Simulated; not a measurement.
Species: the europium ion Eu3+. Configuration: [Xe] 4f6. Method: non-relativistic Kohn-Sham, BP86, spin-unpolarised, spherical densities, point nucleus; relativity is left out, which matters for an element this heavy; computed with a radial shooting solver on a logarithmic mesh with Libxc functionals.

Local quantities along the radius. ELF = 1/(1 + alpha^2) is the electron localisation function; alpha = (tau - tau_W)/tau_unif compares the Pauli kinetic energy density with that of the uniform gas.

```
   r/bohr * ELF (the largest magnitude, 0.999, reaches the edge; | marks zero)
 0.001966 |                                                      *
 0.002289 |                                                      *
 0.002644 |                                                      *
 0.003078 |                                                      *
 0.003583 |                                                      *
 0.004171 |                                                      *
 0.004856 |                                                      *
 0.005608 |                                                      *
 0.006529 |                                                      *
 0.007601 |                                                      *
 0.008849 |                                                      *
  0.01022 |                                                     *
   0.0119 |                                                     *
  0.01385 |                                                    *
  0.01612 |                                                  *
  0.01877 |                                              *
  0.02168 |                                        *
  0.02524 |                              *
  0.02938 |                     *
   0.0342 |                 *
  0.03982 |                  *
  0.04598 |                       *
  0.05353 |                               *
  0.06232 |                                     *
  0.07255 |                                       *
  0.08446 |                                     *
  0.09754 |                              *
   0.1136 |                      *
   0.1322 |                  *
   0.1539 |                       *
   0.1792 |                                *
   0.2069 |                                      *
   0.2409 |                                       *
   0.2804 |                               *
   0.3264 |                *
     0.38 |           *
   0.4389 |                     *
   0.5109 |                                   *
   0.5948 |                                        *
   0.6925 |                                    *
   0.8061 |                          *
    0.931 |                *
    1.084 |               *
    1.262 |                       *
    1.469 |                                  *
    1.696 |                                       *
    1.975 |                                     *
    2.299 |                             *
    2.676 |               *
    3.116 |    *
    3.598 |*
    4.189 *
    4.877 *
```

On this mesh the ELF has minima near r = 0.034, 0.13, 0.38, 1.1 bohr, which separate the shells, and maxima near 0.073 (0.73), 0.24 (0.73), 0.59 (0.74), 1.7 (0.72).

Self-consistent cycle (total energy in hartree, residual of the potential): 1: -10418.98487, 9e+00; 2: -10424.45978, 4e+00; 3: -10425.92513, 7e-01; 4: -10425.90426, 7e-01; 5: -10425.97028, 9e-02; 6: -10425.97141, 2e-02; 7: -10425.97150, 7e-03; 8: -10425.97151, 3e-03; 9: -10425.97151, 3e-05; 10: -10425.97151, 1e-05; 11: -10425.97151, 6e-06; 12: -10425.97151, 6e-07; 13: -10425.97151, 1e-08.

Cost: the run behind this needed 0.11 s on one thread (processor not recorded).
